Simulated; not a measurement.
## Worked example: the step energy

An elementary step of CH₇ClOSi, singlet (CH₅ClOSi ([CH3][O][SiH2][Cl]) + H₂ → SiH₃Cl ([SiH3][Cl]) + CH₄O ([CH3][OH]); Si–O, H–H broken or loosened, Si–H, O–H formed or tightened). “Start” and “end” are the PBE0-D4/def2-TZVP structures reached by relaxing down either side of its saddle point, with the molecules still in contact.

Computed with an electronic-structure code (basis: def2-TZVPP and def2-QZVPP); correlated methods freeze the cores.

Energies in eV:

| quantity | end | start |
| --- | --- | --- |
| Hartree–Fock, triple zeta (X = 3) | -23547.22074 | -23547.97069 |
| Hartree–Fock, quadruple zeta (X = 4) | -23547.97480 | -23548.74457 |
| MP2 correlation, X = 3 | -20.53147 | -20.56711 |
| MP2 correlation, X = 4 | -22.20508 | -22.23920 |
| CCSD(T) correlation, X = 3 | -22.81190 | -22.77606 |

Q: Work out the step energy at the basis limit: extrapolate Hartree–Fock as E(X) = E∞ + A exp(−7.88 √X) and the MP2 correlation as E(X) = E∞ + B X^−2.97 (the exponents that Neese and Valeev fitted for def2-TZVPP and QZVPP), then add CCSD(T) − MP2 in triple zeta.

A: Each step is linear, so take the differences first (end − start): Hartree–Fock 0.74995 (X = 3) and 0.76977 (X = 4); MP2 correlation 0.03564 and 0.03412; CCSD(T) correlation -0.03584.
Two points give E∞ = E(4) + w [E(4) − E(3)], with w = 1/(exp(7.88 (2 − √3)) − 1) = 0.1377 for Hartree–Fock and w = 1/((4/3)^2.97 − 1) = 0.7407 for the correlation.
Hartree–Fock: 0.76977 + 0.1377 × 0.01982 = 0.7725 eV.
MP2 correlation: 0.03412 + 0.7407 × (-0.00152) = 0.0330 eV.
CCSD(T) − MP2: -0.03584 − 0.03564 = -0.0715 eV.
Sum: 0.7725 + 0.0330 + (-0.0715) = 0.7340 eV, or 16.93 kcal/mol. Plain CCSD(T) in triple zeta gives 0.7141 eV, so the larger basis shifts the result by 0.0199 eV.

The T1 diagnostic stays at or below 0.012.

Labels in which every atom is bracketed show which atoms are joined, not bond orders.

For scale, one of the runs: CCSD(T)/def2-TZVPP, 244 basis functions, launched by `dft run in.yaml --threads 4 --pin off --events-out ev --progress --plain --max-ram 9574MiB`. Time: 2.6 min of wall clock on 4 CPU threads of an Intel Xeon; the host was shared. Peak host memory: 4.7 GiB.
